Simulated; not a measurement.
Coupled-cluster diagnostics for [Si5]2- (Si₅²⁻).

Geometry of the singlet (r2SCAN-D4/def2-SVPD):

```xyz
5

Si    1.1387   -0.9789   -1.1267
Si   -1.0143    0.0545   -1.0726
Si    1.0200    1.0632    0.1071
Si   -0.0057   -1.1179    0.9657
Si   -1.1387    0.9791    1.1265
```

Correlated methods freeze 25 core orbitals. A multiply charged anion in the gas phase is held together partly by the finite basis. Removing one electron lowers the energy by 1.26 eV at PBE0-D4/def2-TZVPD, so it isn't bound.

Problem. Estimate the CCSD(T) correlation energy, the shares of MP2 and (T), T1 and the reference's ⟨S²⟩ for: charge -2, singlet, own geometry in def2-TZVPPD; and the rough time on 4 threads of Arm Neoverse V2 on a shared host.

Solution. 
```tsv
state	basis	correlation (eV)	MP2 share (%)	(T) share (%)	T1	⟨S²⟩ (pure)	wall time	remarks
charge -2, singlet, own geometry	def2-TZVPPD	-18.629	92.5	8.9	0.024	0.00 (0.00)	22 s	HOMO above zero, large T1
```
Customary marks for T1 are 0.02 (closed shells), 0.045 (open shells) and about 0.05 (3d metals). T1 exceeds 0.02 in 1 of 1 rows and 0.045 in 0; the higher it lies, the less the single-reference result can be trusted.
